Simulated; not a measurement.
`C#C[SiH2]S` + `BO` → `BO[SiH2]S` + acetylene at 600 K and 1 bar (ligand exchange at the Si–C bond).

Calculated with an electronic-structure code (gas phase, PBE0-D4/def2-TZVP geometries, no zero-point term in ΔE). CBS: MP2 limit from def2 TZ/QZ plus the TZ coupled-cluster correction, frozen cores. This one scheme is used for every species. One conformer a species, not always the lowest.

| species | CCSD(T)/CBS energy (Eh) | H − E (kJ/mol) | S (J/(mol·K)) |
| --- | --- | --- | --- |
| `C#C[SiH2]S` | -765.33192 | 173.2 | 403.3 |
| `BO` | -101.80414 | 119.7 | 267.1 |
| `BO[SiH2]S` | -789.92994 | 195.7 | 422.0 |
| `C#C` | -77.22717 | 96.2 | 235.4 |

H − E and S are ideal-gas, rigid-rotor, harmonic terms from PBE0-D4/def2-TZVP, for one conformer and one mirror image of each species. 1 Eh = 2625.50 kJ/mol, R = 8.31446 J/(mol·K).

Task: By hand: ΔE, ΔH, ΔS and ΔG.

Result: ΔE = (-789.92994) + (-77.22717) − (-765.33192) − (-101.80414) = -0.02105 Eh = -55.3 kJ/mol. Δ(H − E) = 195.7 + 96.2 − 173.2 − 119.7 = -1.0, so ΔH = -56.3 kJ/mol. ΔS = 422.0 + 235.4 − 403.3 − 267.1 = -13.0 J/(mol·K). ΔG = -56.3 − 600 × (-13.0)/1000 = -48.5 kJ/mol.

Task: By hand: the equilibrium constant, and the temperature at which ΔG would vanish if ΔH and ΔS stayed fixed.

Result: log₁₀ K = −ΔG/(RT ln 10) = 4.2. ΔG = 0 at ΔH/ΔS = 4331 K, far beyond where these terms or the molecules hold.

The number of gas molecules stays the same, so ΔS is small and ΔH decides. A doubt of 5 kJ/mol in ΔE shifts log₁₀ K by 0.4 here. Other conformers and mirror images would add mixing entropy, several J/(mol·K) or more a flexible species. Modes under 60 cm⁻¹, often nearly free rotors, make the harmonic entropy too high. These are equilibria of isolated gas molecules and say nothing of rates. Largest T1 diagnostic: 0.014 (customary marks: 0.02 for closed shells, 0.045 for open ones).

Wall-clock times of runs on species here (4 to 9 atoms): PBE0-D4/def2-TZVP relaxation (4 runs), 2.4 to 58 s each; PBE0-D4/def2-TZVP vibrational analysis (4 runs), 6 s to 2.5 min each. They ran on 2 threads of Arm Neoverse V1 or Intel Xeon Platinum 8175M (where recorded). Some hosts were shared, and the program was a development build.
